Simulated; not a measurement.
## Worked example: SiH2(SiH3)Cl + C2H7O2Si → SiH2(SiH2)Cl + C2H8O2Si

Gas-phase species: SiH2(SiH3)Cl, singlet; C2H7O2Si `CO[SiH]OC`, doublet; SiH2(SiH2)Cl, doublet; C2H8O2Si `CO[SiH2]OC`, singlet. A radical takes H: the energy is the difference in strength between two Si–H bonds in different surroundings.

Shapes, held fixed at every level: PBE0-D4/def2-TZVP. Flexible molecules stand in one conformer, not always the lowest. Programs: an electronic-structure code. Electronic energies: no zero-point or thermal term.

At CCSD(T)/CBS estimate; 1 Eh = 2625.50 kJ/mol:

```
     species   energy (Eh)
SiH2(SiH3)Cl  -1040.976292
    C2H7O2Si   -519.744553
SiH2(SiH2)Cl  -1040.326217
    C2H8O2Si   -520.408279
```

**Question.** Work out ΔE of the reaction at this level.

**Answer.** 
1. Products less reactants: (-1040.326217) + (-520.408279) − [(-1040.976292) + (-519.744553)] = -0.013651 Eh = -35.8 kJ/mol.

Other levels give -37.6 (CCSD(T)/def2-TZVPP) to -25.9 kJ/mol (PBE-D4/def2-TZVPP). No measured value is set beside it here. Open shells run unrestricted. The CBS estimate extrapolates MP2 from def2-TZVPP and def2-QZVPP and adds CCSD(T) − MP2 in the triple-zeta set, cores frozen.

Run times: 31 timed runs behind this (inputs of 7 to 13 atoms) needed 2.4 s to 3.4 min of wall time each (median 9.5 s), on 2 to 4 threads of AMD EPYC 7R13 or Intel Xeon Platinum 8259CL (where recorded), plus one NVIDIA H100 GPU for 2 of the runs. Some hosts and some GPUs were shared, and the program was a development build.
